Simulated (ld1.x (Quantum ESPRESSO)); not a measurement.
lead (Pb): what ld1.x (Quantum ESPRESSO) 7.5 does with a changed input

Command:

```bash
ld1.x < Pb.in > Pb.out
```

Input:

```
&input
   title='Pb', zed=82., rel=1, dft='PBESOL', iswitch=3,
   config='[Xe] 4f14 5d10 6s2 6p2',
   nld=3, rlderiv=2.00, eminld=-8.0, emaxld=5.0, deld=0.04
 /
 &inputp
   pseudotype=1, zval=1.0, tm=.true., lloc=2,
   nlcc=.false.,
   file_pseudopw='Pb.pp', file_wfcaegen='ae.wfc', file_wfcncgen='nc.wfc'
 /
3
6S  1  0   2.00   0.00  1.85  1.85  0.0
5P  2  1   6.00   0.00  1.50  1.50  0.0
5D  3  2  10.00   0.00  1.25  1.25  0.0
 &test
   configts(1)='5p6 5d10 6s2 6p2'
 /
```

Output:

```
Program LD1 v.7.5

 %%%%%%%%%%%%%%%%%%%%%%%%%%%%%%%%%%%%%%%%%%%%%%%%%%%%%%%%%%%%%%%%%%%%%%%%%%%%%%
     Error in routine ld1_readin (1):
     supplied (  1.00) and calculated ( 20.00) valence charge do not match
 %%%%%%%%%%%%%%%%%%%%%%%%%%%%%%%%%%%%%%%%%%%%%%%%%%%%%%%%%%%%%%%%%%%%%%%%%%%%%%

     stopping ...
```

Task: This input was made by a single change from one that runs to its end. What was changed?

Result: The change: valence charge typed as zval=1.0. The program refuses the input: "ld1_readin: supplied (  1.00) and calculated ( 20.00) valence charge do not match".
